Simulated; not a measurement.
CH30Ge19⁺, a nanocrystal cut from the lattice of germanium (1 of the caps CH3). Charge 1, multiplicity 2. Geometry r2SCAN-D4/def2-SVP, that of the neutral singlet; atoms count from 1.

```xyz
50

Ge   -2.559    0.624   -3.175
Ge   -2.008    3.546   -0.648
Ge   -1.605   -3.149   -2.128
Ge   -0.977   -0.143    0.382
Ge   -0.108   -3.878    1.401
Ge    2.147   -1.935   -1.311
Ge    0.458   -0.859    4.009
Ge    1.202    1.789   -2.329
Ge    2.718    1.036    1.267
Ge   -0.464    2.795    2.998
Ge   -2.050   -1.618   -3.959
Ge   -1.045    1.458   -1.457
Ge   -0.890    4.476    1.297
Ge    2.149   -0.308   -3.120
Ge   -0.096   -2.269   -0.429
Ge    0.473    0.713    2.147
Ge    1.050   -3.135    3.402
Ge    3.633   -1.045    0.398
Ge    2.709    2.598   -0.598
C    -2.799   -0.411    1.094
H    -2.589    1.602   -4.368
H    -3.977    0.607   -2.564
H    -3.475    3.254   -0.263
H    -2.035    4.588   -1.785
H    -2.946   -3.464   -1.429
H    -1.056   -4.482   -2.679
H    -3.207    0.543    1.462
H    -3.462   -0.799    0.305
H    -2.779   -1.132    1.926
H    -1.586   -4.136    1.772
H     0.481   -5.222    0.922
H     2.696   -3.286   -1.826
H    -0.976   -0.873    4.584
H     1.392   -0.355    5.130
H     1.151    2.808   -3.492
H     3.632    1.576    2.392
H    -1.808    2.447    3.674
H     0.457    3.377    4.091
H    -3.254   -2.147   -4.771
H    -0.837   -1.576   -4.907
H    -1.780    5.583    1.903
H     0.436    5.130    0.869
H     1.391   -0.837   -4.353
H     3.613   -0.053   -3.543
H     2.571   -3.237    3.191
H     0.680   -4.075    4.571
H     3.868   -2.069    1.525
H     5.000   -0.741   -0.254
H     2.326    4.019   -0.139
H     4.136    2.664   -1.188
```

Single mean-field runs in def2-TZVP are fitted with def2-universal-jkfit.

(1) Estimate the Mulliken populations of the heavy atoms from the PBE0/def2-TZVP orbitals of the program.

(2) Where does the spin sit?

(3) And the Mayer bond orders between bonded heavy atoms (over 0.3)?

Results:

(1) 
```json
{"atom": "Ge1", "charge (e)": "0.04", "spin (α − β)": "0.02"}
{"atom": "Ge2", "charge (e)": "0.04", "spin (α − β)": "0.01"}
{"atom": "Ge3", "charge (e)": "0.04", "spin (α − β)": "0.03"}
{"atom": "Ge4", "charge (e)": "-0.02", "spin (α − β)": "0.12"}
{"atom": "Ge5", "charge (e)": "0.05", "spin (α − β)": "0.09"}
{"atom": "Ge6", "charge (e)": "-0.04", "spin (α − β)": "0.00"}
{"atom": "Ge7", "charge (e)": "0.05", "spin (α − β)": "0.09"}
{"atom": "Ge8", "charge (e)": "-0.04", "spin (α − β)": "-0.01"}
{"atom": "Ge9", "charge (e)": "-0.04", "spin (α − β)": "0.00"}
{"atom": "Ge10", "charge (e)": "0.04", "spin (α − β)": "0.02"}
{"atom": "Ge11", "charge (e)": "-0.05", "spin (α − β)": "0.02"}
{"atom": "Ge12", "charge (e)": "-0.31", "spin (α − β)": "0.17"}
{"atom": "Ge13", "charge (e)": "-0.05", "spin (α − β)": "0.02"}
{"atom": "Ge14", "charge (e)": "0.01", "spin (α − β)": "0.02"}
{"atom": "Ge15", "charge (e)": "-0.32", "spin (α − β)": "0.09"}
{"atom": "Ge16", "charge (e)": "-0.32", "spin (α − β)": "0.09"}
{"atom": "Ge17", "charge (e)": "-0.06", "spin (α − β)": "0.01"}
{"atom": "Ge18", "charge (e)": "0.01", "spin (α − β)": "0.01"}
{"atom": "Ge19", "charge (e)": "0.01", "spin (α − β)": "0.02"}
{"atom": "C20", "charge (e)": "-0.32", "spin (α − β)": "-0.01"}
```
Mulliken values and Mayer orders depend strongly on the basis.

(2) Summed by element: Ge 0.81, C -0.01, H 0.19, of 1 unpaired in all. Largest on single atoms: Ge12 0.17, Ge4 0.12, Ge16 0.09.

(3) Ge1–Ge11 0.86 (2.43 Å); Ge1–Ge12 0.83 (2.44 Å); Ge2–Ge12 0.83 (2.44 Å); Ge2–Ge13 0.86 (2.43 Å); Ge3–Ge11 0.83 (2.43 Å); Ge3–Ge15 0.83 (2.44 Å); Ge4–Ge12 0.71 (2.44 Å); Ge4–Ge15 0.85 (2.44 Å); Ge4–Ge16 0.85 (2.44 Å); Ge4–C20 0.98 (1.97 Å); Ge5–Ge15 0.76 (2.44 Å); Ge5–Ge17 0.85 (2.43 Å); Ge6–Ge14 0.84 (2.43 Å); Ge6–Ge15 0.86 (2.43 Å); Ge6–Ge18 0.85 (2.43 Å); Ge7–Ge16 0.76 (2.44 Å); Ge7–Ge17 0.85 (2.43 Å); Ge8–Ge12 0.86 (2.43 Å); Ge8–Ge14 0.85 (2.43 Å); Ge8–Ge19 0.85 (2.43 Å); Ge9–Ge16 0.86 (2.43 Å); Ge9–Ge18 0.85 (2.43 Å); Ge9–Ge19 0.84 (2.43 Å); Ge10–Ge13 0.83 (2.43 Å); Ge10–Ge16 0.84 (2.44 Å).
